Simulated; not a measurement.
Reactions of C$_{4}$H$_{8}$O (`C=CCCO`).

Computed with an electronic-structure code on PBE0-D4/def2-TZVP structures; ΔE is electronic, products minus reactants. CCSD(T)/CBS is the MP2 limit (def2-TZVPP, def2-QZVPP) plus CCSD(T) − MP2 in def2-TZVPP, frozen cores. This one scheme is used for every species. Functionals use def2-TZVPP. One conformer a species, not always the lowest.

| reaction | B2PLYP (kcal/mol) | PBE0-D4 (kcal/mol) | MP2/CBS(def2) (kcal/mol) | CCSD/CBS(def2) (kcal/mol) | CCSD(T)/CBS(def2) (kcal/mol) |
| --- | --- | --- | --- | --- | --- |
| `C=CCCO` + `OBO` → `C=COBO` + `CCO` | 9.1 | 9.9 | 12.4 | 11.1 | 11.3 |
| `C=CCCO` + `O=CO` → `C=CCC(=O)O` + CH₃OH | -3.6 | -3.3 | -2.9 | -3.6 | -3.2 |
| `C=CCCO` + H₂O → `OCCO` + `C=C` | 10.5 | 12.3 | 15.2 | 12.7 | 13.1 |
| `C=CCCO` + `[SiH3][SiH2][SiH3]` → `C=C[SiH]([SiH3])[SiH3]` + `CCO` | -7.0 | -6.4 | -7.2 | -6.4 | -6.5 |
| `C=CCCO` + `CNC` → `CN(C)CO` + `C=CC` | -2.4 | -1.9 | -1.8 | -1.5 | -1.7 |
| `C=CCCO` + `CCCCCC` → `C=CCCCCCCCC` + H₂O | -5.5 | -7.5 | -11.0 | -8.5 | -9.2 |
| `C=CCCO` + `N[SiH3]` → `OCCN[SiH3]` + `C=C` | 8.8 | 9.4 | 10.5 | 9.3 | 9.5 |
| `C=CCCO` + H–F → `C=CCCF` + H₂O | -2.7 | -1.2 | -0.1 | -1.5 | -1.0 |
| `C=CCCO` + `FBF` → `C=CCB(F)F` + CH₃OH | -8.5 | -8.5 | -7.2 | -8.1 | -7.6 |
| `C=CCCO` + `NCS` → `NCSCO` + `C=CC` | -4.4 | -4.2 | -3.6 | -2.5 | -3.0 |

Largest T1 diagnostic: 0.016, for `O=CO`.

Wall times of runs on species here (2 to 30 atoms): PBE0-D4/def2-TZVPP single point (25 runs), 0.15 to 12 s each on 2 to 4 threads, plus one NVIDIA H100 GPU for 3 of the runs; PBE0-D4/def2-TZVP vibrational analysis (18 runs), 0.8 s to 3.7 min each on 2 to 4 threads. They ran on various AMD EPYC, Arm Neoverse and Intel Xeon processors (where recorded). Some hosts and some GPUs were shared, so the times are rough. The program was a development build.
